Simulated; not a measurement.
Starting geometry of a relaxation: [Al(Me)F]+, multiplicity 3.

```xyz
6

Al    -0.0127    -1.0185     0.6804
C     -0.0297     0.6121    -0.4449
H     -0.7279     1.3508     0.0151
H     -0.2546     0.3755    -1.4254
H      1.0144     1.0484    -0.4326
F      0.0105    -2.3682     1.6073
```
Charge +1, spin multiplicity 3.

Method: r2SCAN/def2-TZVP, unrestricted as run.

After 20 energy evaluations the energy has fallen by 54.2 kcal/mol and the intended bonds are there, in a shape that is bent, 95°. The end point (Cs): minimum.

Final distances Al1–C2 2.285 Å, Al1–F6 1.624 Å; angles at Al1 95°.

At this level the state lies 65.0 kcal/mol above the end found at multiplicity 1. At the end point <S²> = 2.01. Bonds are judged by distance (1.2 times the sum of covalent radii, 1.32 for bridging hydrogen, 1.5 where pieces are held stiffly; atoms across a flat four-ring of two O, N, S or halogen bridges, and doubly bridged s-block atoms, are not joined).
